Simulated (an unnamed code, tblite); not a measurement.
Cost and result up the ladder for GeH2Me(NMeEt) (C₄H₁₃GeN) (19 atoms). Charge 0, multiplicity 1. Geometry: B3LYP-D4/def2-SVP.

```tsv
atom	x (Å)	y (Å)	z (Å)
Ge1	-0.072	-0.679	-1.334
H2	0.692	0.335	-2.238
H3	0.704	-2.014	-1.326
C4	-1.897	-0.894	-2.019
H5	-2.398	0.079	-2.125
H6	-2.484	-1.524	-1.333
H7	-1.870	-1.375	-3.008
N8	-0.167	-0.157	0.441
C9	-1.018	0.957	0.806
C10	0.991	-0.357	1.299
C11	2.101	0.695	1.184
H12	-1.310	0.883	1.871
H13	-0.558	1.960	0.666
H14	-1.949	0.943	0.217
H15	0.640	-0.397	2.350
H16	1.415	-1.354	1.085
H17	2.929	0.469	1.876
H18	2.515	0.726	0.162
H19	1.733	1.705	1.426
```

The unnamed code on 4 threads of Arm Neoverse V2 on a shared host; xTB runs through tblite. Times are rough, summed over both states, and most runs start from the orbitals of an earlier one. PBE0-D4/def2-TZVP serves as the yardstick here, not as an exact answer. The other state is a triplet.

The xTB rows come from tblite.

xTB has no spin-polarisation term.

| level | functions | wall time | vertical triplet (eV) | difference from PBE0-D4/def2-TZVP (eV) |
| --- | --- | --- | --- | --- |
| GFN2-xTB | 42 | - | 7.27 | 1.86 |
| GFN1-xTB | 55 | - | 5.78 | 0.38 |
| PBE-D4/def2-TZVP | 281 | 14 s | 5.13 | -0.27 |
| PBE0-D4/def2-TZVP | 281 | 27 s | 5.40 | 0.00 |
| r2SCAN-D4/def2-TZVP (with forces) | 281 | 30 s | 5.26 | -0.15 |
